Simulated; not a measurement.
All-electron atom: Es in [Rn] 5f11 7s2.

Method: Dirac Kohn-Sham, LDA (Slater exchange, Perdew-Wang correlation), spin-unpolarised, spherical densities, point nucleus; open shells fill j = l - 1/2 first; computed with a radial shooting solver on a logarithmic mesh with Libxc functionals.

Energy parts (eV):
part                       energy
total                  -924928.59
kinetic                1189952.65
electron-nucleus      -2441710.80
Hartree                 341357.03
exchange-correlation    -14527.46

Orbitals (lengths in bohr, moments of r in powers of bohr; <r^-3> diverges for s and p1/2; r(max) is where P^2 peaks):
orbital  occ.  eigenvalue (eV)    r(max)      <r>  <r^-3>  small-component weight
1s1/2       2        -138871.1  0.007039  0.01217       -                1.52e-01
2s1/2       2        -26685.05   0.04318  0.05023       -                3.64e-02
2p1/2       2        -25782.56   0.03012  0.04025       -                3.65e-02
2p3/2       4        -20230.65   0.04003  0.05149   46250                2.98e-02
3s1/2       2        -6887.701    0.1225   0.1314       -                1.26e-02
3p1/2       2        -6479.225    0.1129   0.1229       -                1.26e-02
3p3/2       4        -5175.367    0.1324   0.1430   11850                1.06e-02
3d3/2       4        -4550.906    0.1011   0.1228    2126                1.05e-02
3d5/2       6        -4298.721    0.1062   0.1285    1562                1.00e-02
4s1/2       2        -1825.315    0.2717   0.2837       -                4.71e-03
4p1/2       2        -1637.901    0.2670   0.2809       -                4.61e-03
4p3/2       4        -1285.307    0.3041   0.3196    3255                3.84e-03
4d3/2       4        -994.2115    0.2907   0.3134   557.4                3.62e-03
4d5/2       6        -931.3758    0.3010   0.3245   397.1                3.45e-03
4f5/2       6        -547.4037    0.2513   0.3077   102.5                3.11e-03
4f7/2       8        -530.0605    0.2557   0.3130   94.93                3.03e-03
5s1/2       2        -417.3295    0.5534   0.5776       -                1.63e-03
5p1/2       2        -340.6226    0.5653   0.5958       -                1.53e-03
5p3/2       4        -249.5740    0.6396   0.6775   835.0                1.24e-03
5d3/2       4        -138.6809    0.6784   0.7427   122.0                1.02e-03
5d5/2       6        -125.2224    0.7019   0.7709   85.15                9.55e-04
5f5/2       6          -5.4211    0.8411    1.144   11.15                4.88e-04
5f7/2       5          -3.6445    0.8595    1.199   9.858                4.58e-04
6s1/2       2         -58.0005     1.164    1.279       -                3.90e-04
6p1/2       2         -35.4463     1.263    1.431       -                3.09e-04
6p3/2       4         -21.6379     1.486    1.723   115.5                2.11e-04
6d3/2       0          -1.0919     2.286    3.589   4.182                5.01e-05
6d5/2       0          -0.6841     2.539    4.105   2.315                3.80e-05
7s1/2       2          -4.2266     3.206    3.842       -                3.74e-05
7p1/2       0          -1.4030     4.284    5.299       -                1.78e-05
7p3/2       0          -0.7784     5.266    6.507   5.258                1.19e-05

The highest occupied level is 5f7/2 at -3.644 eV. The density falls to 0.001 e/bohr^3 at r = 5.03 bohr.

Timing: the calculation behind this took 0.19 s of wall time on one thread of Intel Xeon 6975P-C. The host was shared with other jobs, which can slow a run.
